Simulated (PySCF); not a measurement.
FH5N2OSi. Atoms are numbered in the order given.

```xyz
10

N     -0.9401     1.4125     0.1849
Si    -0.0077     0.0047     0.0126
N      1.6331     0.3881     0.3019
O     -0.7727    -1.1155     0.9712
F      0.0382    -0.6739    -1.4753
H     -0.6249     2.3077    -0.1682
H     -1.9386     1.3759     0.3532
H      2.3776    -0.1300    -0.1512
H      1.9306     0.8017     1.1783
H     -0.6500    -2.0359     0.7122
```

Coordinates come from a B3LYP-D3(BJ)/def2-SVP optimisation. The structure was generated by enumeration, and PubChem lists no compound with its InChIKey, so it may never have been made. One conformer was computed; it need not be the lowest.

Computed with PBE/def2-TZVP in PySCF.

Atomic charges (e):

```csv
atom,meta-Löwdin,Löwdin
N1,-0.73,-0.21
Si2,1.40,-0.29
N3,-0.74,-0.23
O4,-0.74,-0.10
F5,-0.51,0.00
H6,0.25,0.16
H7,0.25,0.16
H8,0.24,0.16
H9,0.24,0.16
H10,0.35,0.18
```

Computed Mayer and Wiberg (Löwdin basis) orders of the bonds:
| bond | Mayer | Wiberg |
|---|---|---|
| N1–Si2 | 1.21 | 1.56 |
| Si2–N3 | 1.20 | 1.53 |
| Si2–O4 | 1.24 | 1.65 |
| Si2–F5 | 1.11 | 1.64 |
| N1–H6 | 0.92 | 0.95 |
| N1–H7 | 0.91 | 0.95 |
| N3–H8 | 0.92 | 0.95 |
| N3–H9 | 0.92 | 0.95 |
| O4–H10 | 0.88 | 1.02 |
